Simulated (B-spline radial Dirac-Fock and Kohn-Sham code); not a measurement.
## Kohn-Sham estimates against Dirac-Fock for the levels of Bk

System: atomic berkelium in the configuration 1s2 2s2 2p6 3s2 3p6 3d10 4s2 4p6 4d10 4f14 5s2 5p6 5d10 5f9 6s2 6p6 7s2.

The density-functional columns are spherical, spin-unpolarised Dirac-Kohn-Sham results without Breit or QED terms: −ε is minus the orbital energy of the initial state and ΔSCF the difference of two total energies. The reference in the last column comes from Dirac-Fock energy differences between relaxed states, corrected for Breit and QED terms. All numbers are from a radial finite-basis atomic code, in eV; a selection of levels is shown. The Kohn-Sham columns are given as differences from the reference. For the 1s level of heavy atoms much of the gap between ΔSCF and the reference is the Breit and QED part, -888.2 eV here; for other levels the error of the functional can be larger.

```tsv
level	PBE −ε − DF	PBE0 −ε − DF	LDA −ε − DF	LDA ΔSCF − DF	Dirac-Fock
1s	+145.4	+359.8	+50.7	+890.6	131553.4
2s	-166.4	-75.0	-182.4	-21.6	25270.4
2p1/2	-90.1	-15.9	-98.4	+115.5	24374.5
2p3/2	-150.1	-77.3	-153.2	+5.7	19438.4
3s	-115.1	-68.2	-119.4	-72.8	6557.8
3p1/2	-90.1	-49.1	-92.1	-40.8	6151.4
3p3/2	-94.7	-56.8	-95.3	-53.0	4988.9
3d3/2	-70.0	-38.3	-69.8	-17.7	4359.1
3d5/2	-73.6	-42.1	-73.4	-24.2	4133.4
4s	-68.5	-43.3	-70.5	-51.4	1758.9
4p1/2	-57.9	-35.4	-58.9	-39.6	1572.2
4p3/2	-56.5	-35.8	-57.4	-40.5	1258.4
4d3/2	-41.8	-25.0	-42.0	-24.7	963.4
4d5/2	-41.5	-25.1	-41.7	-25.1	906.8
4f5/2	-20.4	-9.3	-20.0	-2.4	516.6
4f7/2	-20.9	-9.8	-20.5	-3.1	501.7
5s	-26.3	-15.8	-26.1	-17.2	409.0
5p1/2	-20.6	-11.6	-20.1	-11.5	331.9
5p3/2	-21.6	-13.0	-21.7	-13.9	254.4
5d3/2	-11.4	-5.7	-11.3	-4.0	139.2
5d5/2	-11.4	-5.9	-11.4	-4.3	127.5
5f	-2.6	-2.1	-2.5	+3.2	6.12
6s	-8.2	-4.7	-7.9	-2.4	62.14
6p1/2	-4.4	-2.0	-4.1	+1.1	37.45
6p3/2	-3.9	-2.0	-3.7	+1.0	24.91
7s	-1.2	-0.6	-1.0	+1.7	5.13
```

For the outermost level NIST gives 6.19785 eV (measured); the differences from it are PBE −ε -2.25, PBE0 −ε -1.70, LDA −ε -2.06, LDA ΔSCF +0.59, Dirac-Fock -1.07 eV.

Values without a named source are computed, but for edge energies of neutral atoms, which are taken from tables.
